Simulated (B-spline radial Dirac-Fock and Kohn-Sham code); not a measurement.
## Compton profile of Ds⁷⁹⁺

System: Ds⁷⁹⁺, 1s2 2s2 2p6 3s2 3p6 3d10 4s2 4p1 (predicted ground configuration).

These are calculated numbers from a radial B-spline solver; the model is the impulse approximation on configuration-average Dirac-Fock orbitals. pz is in atomic units of momentum; subshell profiles are per electron, for a selection of subshells; open shells are spread over both j values by their weights.

```
 pz   J total   J 3p3/2   J 4s1/2   J 4p3/2
  0    0.7542    0.0291    0.0721    0.0506
0.6    0.7523    0.0291    0.0713    0.0506
0.8    0.7509    0.0291    0.0707    0.0506
  1    0.7490    0.0291    0.0699    0.0506
1.2    0.7467    0.0291    0.0689    0.0505
1.4    0.7440    0.0291    0.0678    0.0505
1.6    0.7410    0.0291    0.0666    0.0505
1.8    0.7375    0.0291    0.0652    0.0504
  2    0.7338    0.0291    0.0637    0.0503
2.5    0.7230    0.0291    0.0594    0.0499
  3    0.7105    0.0290    0.0546    0.0493
  4    0.6815    0.0289    0.0442    0.0469
  5    0.6497    0.0285    0.0340    0.0430
  7    0.5867    0.0273    0.0185    0.0313
 10    0.5080    0.0235    0.0104    0.0140
 15    0.3961    0.0140   0.00898   0.00584
 20    0.2858   0.00623   0.00399   0.00503
 30    0.1427   0.00153   0.00112  0.000934
 40   0.07755   0.00140  0.000852  0.000465
 60   0.02809  0.000694  0.000119  0.000282
100  0.007587  8.07e-05  3.27e-05  3.36e-05
```

J(0) = 0.7542. The 4s1/2 subshell gives the largest part, 19 %.

Mean momentum ⟨p⟩ by subshell (a.u.): 1s1/2 167, 2s1/2 59.1, 2p1/2 75.2, 2p3/2 51.4, 3s1/2 28.4, 3p1/2 33.5, 3p3/2 26.7, 3d3/2 31.8, 3d5/2 30.1, 4s1/2 17.4, 4p1/2 19.5, 4p3/2 16.9.
